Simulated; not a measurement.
The same path of CH₅BNO (9 atoms, charge 1, multiplicity 1) was run twice with different band settings. Lost on the way: C3–H8. Made: O4–H8.

Theory: RKS r2SCAN/6-31G.

Relaxed end points:

```xyz
9
Properties=species:S:1:pos:R:3
B -0.077 1.016 -0.914
N 0.505 -0.256 -0.438
C 0.183 -0.921 0.673
O -0.715 -0.558 1.542
H 0.337 1.460 -1.925
H -0.927 1.525 -0.255
H 1.235 -0.695 -1.001
H 0.677 -1.852 0.930
H -1.218 0.281 1.389
```

```xyz
9
Properties=species:S:1:pos:R:3
B -0.085 1.015 -0.900
N 0.673 -0.238 -0.686
C 0.668 -1.179 0.264
O -0.406 -0.753 1.313
H 0.159 1.644 -1.868
H -0.905 1.341 -0.100
H 1.367 -0.477 -1.401
H -0.476 -1.393 2.051
H -0.996 0.040 1.328
```

Common settings: spring 5.0 eV/Å²; optimiser quadratic models (default); start path through a guess of the saddle point; force threshold 0.05 eV/Å; iteration limit 60; end points relaxed.

| run | movable images | climbing image |
| --- | --- | --- |
| 1 | 9 | yes |
| 2 | 6 | no |

Problem. What does each run give, and how far can it be trusted?

Solution. Run 1: converged after 10 iterations, highest image 4.046 eV above the first end. Neighbouring images differ by up to 1.4 eV, so the band resolves the path poorly. A vibrational analysis at the climbing image gives one clearly imaginary mode, 1778i cm⁻¹: a first-order saddle point.
Run 2: converged after 11 iterations, highest image 4.003 eV above the first end. Neighbouring images differ by up to 1.8 eV, so the band resolves the path poorly. No image climbed, so the highest image needn't sit at the top of the path.
The orbitals stay closed-shell, which can raise the energy where a bond breaks towards radicals; this wasn't checked here. Limits of this set-up: no polarisation functions.

Wall time of the runs: r2SCAN/6-31G relaxation (2 runs, 9 atoms), 7.8 to 12 s each; r2SCAN/6-31G vibrational analysis, 40 s; r2SCAN/6-31G path search (2 runs, 9 atoms), 70 to 97 s each. They ran on one thread of AMD EPYC 9R45 (Zen 5). Launch command: `dft run input.yaml --threads 1 --pin off --max-ram 2048MiB --backend cpu --events-out ev --progress --plain --runs-dir out`. Each time covers all that its run computed. The hosts were shared, so the times are rough. The program was a development build.
